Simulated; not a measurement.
Values are calculated unless marked as measured or tabulated.
Species: At65+. Configuration: [Ar] 3d2.

Level of theory: scalar-relativistic Kohn-Sham, LB94 model potential, spin-polarised, spherical densities, finite nucleus; open shells are filled with parallel spins first (spin-orbit coupling, left out, can overturn this in heavy ions); Fermi nuclear charge, rms radius 5.5391 fm (a radial shooting solver on a logarithmic mesh with Libxc functionals).

Energy parts (eV):
| part | energy |
|---|---|
| kinetic | 583375.98 |
| electron-nucleus | -1129201.08 |
| Hartree | 55110.41 |
(The LB94 potential has no energy functional, so no total or exchange-correlation energy is given.)

Orbitals (lengths in bohr, moments of r in powers of bohr; <r^-3> diverges for s and p1/2):
| orbital | occ. | eigenvalue (eV) | <r^-3> | <r^4> | <r^2> | <1/r> |
|---|---|---|---|---|---|---|
| 1s down | 1 | -101229.7 | - | 2.935e-07 | 0.0003243 | 107.3 |
| 1s up | 1 | -101229.3 | - | 2.935e-07 | 0.0003243 | 107.3 |
| 2s down | 1 | -22416.48 | - | 0.00004018 | 0.004823 | 25.41 |
| 2s up | 1 | -22416.37 | - | 0.00004026 | 0.004827 | 25.40 |
| 2p down | 3 | -19835.83 | 34840 | 0.00003373 | 0.004139 | 22.04 |
| 2p up | 3 | -19835.43 | 34820 | 0.00003381 | 0.004143 | 22.03 |
| 3s up | 1 | -8660.780 | - | 0.001183 | 0.02833 | 9.942 |
| 3s down | 1 | -8644.124 | - | 0.001186 | 0.02837 | 9.931 |
| 3p up | 3 | -7915.479 | 9371 | 0.001258 | 0.02874 | 8.987 |
| 3p down | 3 | -7899.108 | 9351 | 0.001262 | 0.02879 | 8.978 |
| 3d up | 2 | -7307.985 | 1146 | 0.0008587 | 0.02272 | 8.434 |
| 3d down | 0 | -7292.316 | 1148 | 0.0008605 | 0.02273 | 8.436 |

The highest occupied level is 3d up at -7308.0 eV. Summed over all electrons, <r^2> = 0.3098 bohr^2, which gives a Langevin (diamagnetic) susceptibility term of -0.245 x 10^-6 cm^3/mol.

The run behind this needed 0.12 s on one thread (processor not recorded).
